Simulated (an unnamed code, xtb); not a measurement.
One start relaxed at several levels (xtb for GFN2-xTB, else the unnamed code in def2-TZVP; the unnamed code runs restricted): GeSe3, start arrangement: tetrahedron, atoms in the order Se-Ge-Se-Se.

```xyz
4

Se     0.4536     0.9616     1.0121
Ge    -0.2248     0.7058    -1.2794
Se    -1.2617    -0.6255     0.4501
Se     1.0329    -1.0418    -0.1828
```
Charge 0, spin multiplicity 1.

Bonds are judged by distance (1.2 times the sum of covalent radii, 1.32 for bridging hydrogen, 1.5 where pieces are held stiffly; atoms across a flat four-ring of two O, N, S or halogen bridges, and doubly bridged s-block atoms, are not joined).

| level | first stationary point | lowering from it (kcal/mol) | final structure | point group | Ge–Se bonds (Å) | Se–Se bonds (Å) | lowest mode (cm⁻¹) | rough cost (core-s, shared machine) |
|---|---|---|---|---|---|---|---|---|
| GFN2-xTB | minimum | 0.0 | three-dimensional, 5 bonds (1 Ge with 3 neighbours, 2 Se with 2 neighbours, 1 Se with 3 neighbours) | Cs | 2.472 to 2.490 | 2.372 to 2.373 | 98 | - |
| PBE-D3(BJ) | minimum | 0.0 | three-dimensional, 5 bonds (1 Ge with 3 neighbours, 2 Se with 2 neighbours, 1 Se with 3 neighbours) | Cs | [?] | [?] | [?] | 200 |

Problem. Estimate the withheld PBE-D3(BJ) entries.

Solution. 
- PBE-D3(BJ), Ge–Se bonds (Å): 2.469 to 2.545
- PBE-D3(BJ), Se–Se bonds (Å): 2.388
- PBE-D3(BJ), lowest mode (cm⁻¹): 120

The multiplicity was held at 1; other spin states were not compared, and one may lie lower.
GFN2-xTB: Another start of this set ends 3.70 kcal/mol lower at this level ([Ge]1[Se][Se][Se]1; C2v).
PBE-D3(BJ): Another start of this set ends 1.95 kcal/mol lower at this level ([Ge]1[Se][Se][Se]1; C2v).
